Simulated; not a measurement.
The pair A = CH2O (SMILES C=O) (first 4 atoms), B = CHN (SMILES C#N); geometry from B3LYP-D3(BJ)/def2-TZVP.
(charge 0, multiplicity 1):
```xyz
7

C      0.57428    -0.03367    -0.12532
O      0.11133     0.85423     0.54079
H      0.63669     0.04196    -1.22500
H      0.95877    -0.96557     0.32761
C      0.05859     0.37485     3.61581
N      0.11555     0.03795     4.71070
H      0.01326     0.67427     2.58293
```

Frozen-core correlation. MP2 and its Hartree–Fock in aug-cc-pVQZ are density fitted.

The values were computed with an electronic-structure code (Gaussian basis) for Hartree–Fock, density functionals and correlated methods. Values without a source in brackets are computed.

The counterpoise-corrected interaction energy is E(AB) − E(A in the pair's basis) − E(B in the pair's basis). Total energies (hartree):

```tsv
level	AB	A in the pair's basis	B in the pair's basis
HF/aug-cc-pVTZ	-206.8304633	-113.9141256	-92.9098344
MP2/aug-cc-pVTZ	-207.5829135	-114.3166521	-93.2592928
HF/aug-cc-pVQZ	-206.8431144	-113.9214349	-92.9151300
MP2/aug-cc-pVQZ	-207.6398817	-114.3486117	-93.2840604
MP2/aug-cc-pVDZ	-207.4071793	-114.2191224	-93.1816004
CCSD(T)/aug-cc-pVDZ	-207.4553444	-114.2454863	-93.2034644
```

Work out the counterpoise-corrected interaction energy at the basis-set limit: extrapolate the MP2 correlation part as X⁻³, take Hartree–Fock from the larger set, and add the CCSD(T) − MP2 difference of aug-cc-pVDZ.


1. Differences (1 hartree = 627.509 kcal/mol): HF/aug-cc-pVTZ -4.081; MP2/aug-cc-pVTZ -4.373; HF/aug-cc-pVQZ -4.110; MP2/aug-cc-pVQZ -4.524; MP2/aug-cc-pVDZ -4.052; CCSD(T)/aug-cc-pVDZ -4.012.
2. Correlation parts, MP2 less HF: -0.292 in aug-cc-pVTZ (X = 3), -0.414 in aug-cc-pVQZ (X = 4).
3. Limit (4³·(-0.414) − 3³·(-0.292))/(4³ − 3³) = -0.503; with HF/aug-cc-pVQZ it gives -4.613.
4. CCSD(T) less MP2 in aug-cc-pVDZ: 0.039.
Result: -4.57 kcal/mol, against -4.37 at MP2/aug-cc-pVTZ. It is an estimate of this method's limit, not of the exact value.

The program is a quantum-chemistry and plane-wave code.
